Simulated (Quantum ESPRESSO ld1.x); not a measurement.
Task: All-electron atom: the polonium ion Po64+ in [Ar] 3d2. Method: Dirac Kohn-Sham, BLYP, spin-unpolarised, spherical densities, point nucleus; open shells are shared between the two j in proportion to 2j + 1; computed with ld1.x of Quantum ESPRESSO 7.5.

Spin-orbit splittings of the eigenvalues, e(l+1/2) - e(l-1/2), with zeta = 2 splitting/(2l+1) and mean radii in bohr:

shell  occ.  splitting (eV)  zeta (eV)  <r> j=l-1/2  <r> j=l+1/2
2p        6               ?          ?      0.05253      0.06150
3p        6           640.1      426.8       0.1492       0.1632
3d        2           143.3      57.31       0.1396       0.1439

Estimate the 2p splitting.

Result: 2491 eV (zeta = 1661 eV).

Run time: the run behind this took 1.1 s (wall time) on one thread (processor not recorded).
